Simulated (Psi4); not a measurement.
CN, charge +1, singlet, geometry from GFN2-xTB (a state made from the parent by changing its charge); Psi4 1.11 with REVPBE/STO-3G.

Input for Psi4:
```
memory 2 GB

molecule {
1 1
C    -0.00000000   -0.00000000   -0.59337256
N     0.00000000    0.00000000    0.50860505
}

set {
  basis sto-3g
}

energy('revpbe')
print_variables()
```

Question: Predict the main parts of the log of this Psi4 run.

Answer: 
```
   => Loading Basis Set <=

    Name: STO-3G
    Role: ORBITAL
    Keyword: BASIS

         ---------------------------------------------------------
                                   SCF
               by Justin Turney, Rob Parrish, Andy Simmonett
                          and Daniel G. A. Smith
                              RKS Reference
         ---------------------------------------------------------

  ==> Geometry <==

    Molecular point group: c2v
    Full point group: C_inf_v

    Geometry (in Angstrom), charge = 1, multiplicity = 1:

       Center              X                  Y                   Z               Mass
    ------------   -----------------  -----------------  -----------------  -----------------
         C            0.000000000000     0.000000000000    -0.593432684975    12.000000000000
         N            0.000000000000     0.000000000000     0.508544925025    14.003074004430

  Running in c2v symmetry.

  Rotational constants: A = ************  B =      2.14818  C =      2.14818 [cm^-1]
  Rotational constants: A = ************  B =  64400.86788  C =  64400.86788 [MHz]
  Nuclear repulsion =   20.168688226015767

  Charge       = 1
  Multiplicity = 1
  Electrons    = 12
  Nalpha       = 6
  Nbeta        = 6

  ==> Algorithm <==

  SCF Algorithm Type is DF.
  DIIS enabled.
  MOM disabled.
  Fractional occupation disabled.
  Guess Type is SAD.
  Energy threshold   = 1.00e-06
  Density threshold  = 1.00e-06
  Integral threshold = 1.00e-12

  ==> Primary Basis <==

  Basis Set: STO-3G
    Blend: STO-3G
    Number of shells: 6
    Number of basis functions: 10
    Number of Cartesian functions: 10
    Spherical Harmonics?: true
    Max angular momentum: 1

  ==> DFT Potential <==

   => LibXC <=

    Version 7.1.2
    S. Lehtola, C. Steigemann, M. J. T. Oliveira, and M. A. L. Marques,  SoftwareX 7, 1–5 (2018) (10.1016/j.softx.2017.11.002)

   => Composite Functional: REVPBE <=

    revPBE GGA Exchange-Correlation Functional

    Y. Zhang and W. Yang, Phys. Rev. Lett. 80, 890, 1998

    Deriv               =              1
    GGA                 =           TRUE
    Meta                =          FALSE

    Exchange Hybrid     =          FALSE
    MP2 Hybrid          =          FALSE

   => Exchange Functionals <=

    1.0000   XC_GGA_X_PBE_R

   => Correlation Functionals <=

    1.0000     XC_GGA_C_PBE

   => LibXC Density Thresholds  <==

    XC_GGA_C_PBE:  1.00E-12
    XC_GGA_X_PBE_R:  1.00E-15

   => Molecular Quadrature <=

[...]
   @DF-RKS iter   6:   -90.96556181833631   -1.09782e-03   2.55450e-03 DIIS/ADIIS
   @DF-RKS iter   7:   -90.96571077414723   -1.48956e-04   2.15114e-04 DIIS/ADIIS
   @DF-RKS iter   8:   -90.96571166999226   -8.95845e-07   7.08372e-05 DIIS
   @DF-RKS iter   9:   -90.96571178580281   -1.15811e-07   3.92427e-06 DIIS
   @DF-RKS iter  10:   -90.96571178617323   -3.70420e-10   7.26704e-08 DIIS
  Energy and wave function converged.

  ==> Post-Iterations <==

   Electrons on quadrature grid:
      Ntotal   =   12.0000009322 ; deviation = 9.322e-07

    Orbital Energies [Eh]
    ---------------------

    Doubly Occupied:

[...]
    Virtual:

[...]
       6A1     0.331193

    Final Occupation by Irrep:
             A1    A2    B1    B2
    DOCC [     4,    0,    1,    1 ]
    NA   [     4,    0,    1,    1 ]
    NB   [     4,    0,    1,    1 ]

  @DF-RKS Final Energy:   -90.96571178617323

   => Energetics <=

    Nuclear Repulsion Energy =             20.1686882260157674
    One-Electron Energy =                -156.3952233383297141
    Two-Electron Energy =                  56.9012940601405433
    DFT Exchange-Correlation Energy =     -11.6404707339998303
    Empirical Dispersion Energy =           0.0000000000000000
    VV10 Nonlocal Energy =                  0.0000000000000000
    Total Energy =                        -90.9657117861732303

Computation Completed

Properties will be evaluated at   0.000000,   0.000000,   0.000000 [a0]

Properties computed using the SCF density matrix

 Multipole Moments:

 ------------------------------------------------------------------------------------
     Multipole            Electronic (a.u.)      Nuclear  (a.u.)        Total (a.u.)
 ------------------------------------------------------------------------------------

 L = 1.  Multiply by 2.5417464519 to convert [e a0] to [Debye]
 Dipole X            :          0.0000000            0.0000000            0.0000000
 Dipole Y            :          0.0000000            0.0000000            0.0000000
 Dipole Z            :         -0.7228803           -0.0014771           -0.7243574
 Magnitude           :                                                    0.7243574

 ------------------------------------------------------------------------------------

  Variable Map:
  ----------------------------------------------------------------------------
[...]
  Array Variable Map:
  ----------------------------------------------------------------------------
[...]
[...]
```
